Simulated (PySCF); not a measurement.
**Bonding in Ga(SeMe2)Et3**

Ga(SeMe2)Et3, C₈H₂₁GaSe.
Cartesian coordinates in Å at the PBE0-D3(BJ)/def2-SVP level; atoms count from 1:
```xyz
31
C8H21GaSe angstrom
Ga    -0.0955    0.0945   -0.6610
Se    -0.0960   -0.0170    2.0188
C      1.4760    1.0564    2.3858
C      0.7229   -1.7643    2.1896
H      2.2845    0.7804    1.6974
H      1.7842    0.9230    3.4309
H      1.1924    2.1033    2.2155
H      1.5629   -1.8554    1.4888
H      1.0575   -1.9204    3.2234
H     -0.0482   -2.5023    1.9333
C      1.8733    0.0032   -1.0344
C      2.1461   -0.2348   -2.5200
H      2.3425   -0.8037   -0.4426
H      2.3586    0.9421   -0.7140
H      3.2234   -0.2751   -2.7590
H      1.7060   -1.1842   -2.8678
H      1.7131    0.5625   -3.1475
C     -1.0299    1.8463   -0.9467
C     -1.8576    2.3881    0.2150
H     -1.6859    1.7047   -1.8249
H     -0.2820    2.5966   -1.2575
H     -2.3845    3.3255   -0.0353
H     -2.6245    1.6689    0.5474
H     -1.2352    2.6103    1.1000
C     -1.1575   -1.5790   -0.9467
C     -2.5362   -1.5868   -0.2942
H     -0.5687   -2.4573   -0.6270
H     -1.2636   -1.6940   -2.0413
H     -3.1235   -2.4924   -0.5278
H     -2.4749   -1.5281    0.8073
H     -3.1411   -0.7217   -0.6123
```

Bond orders from the PBE0/pcSseg-1 (pcSseg-2 on Ga) density (PySCF). Geometry: PBE0-D3(BJ)/def2-SVP, one conformer, isolated molecule. The calculation is non-relativistic, for gallium and selenium too.

Q: Set the Mayer orders of the bonds between heavy atoms beside their lengths.

A: 
| bond | length (Å) | Mayer order |
| --- | --- | --- |
| Ga1–Se2 | 2.682 | 0.309 |
| Ga1–C11 | 2.006 | 0.968 |
| Ga1–C18 | 2.006 | 0.981 |
| Ga1–C25 | 2.003 | 0.974 |
| Se2–C3 | 1.939 | 1.020 |
| Se2–C4 | 1.937 | 1.022 |
| C11–C12 | 1.529 | 1.050 |
| C18–C19 | 1.526 | 1.052 |
| C25–C26 | 1.525 | 1.052 |

Q: And the bonds to hydrogen?

A: C–H: 0.91 to 0.96 (21 bonds).

Q: Sum the orders of all bonds at each heavy atom with more than one neighbour.

A: Ga1 3.232, Se2 2.351, C3 3.845, C4 3.845, C11 3.850, C12 3.919, C18 3.869, C19 3.928, C25 3.858, C26 3.932. Orders between atoms that aren't bonded are not in these sums.

Mayer orders depend on the basis set.

Time and hardware: the PBE0/pcSseg-1 Ga:pcSseg-2 NMR shielding run behind this (31 atoms in its input) needed 70 s of wall time on 2 threads of AMD EPYC 9R45, with a peak memory of 2.8 GiB. The host was shared with other jobs.
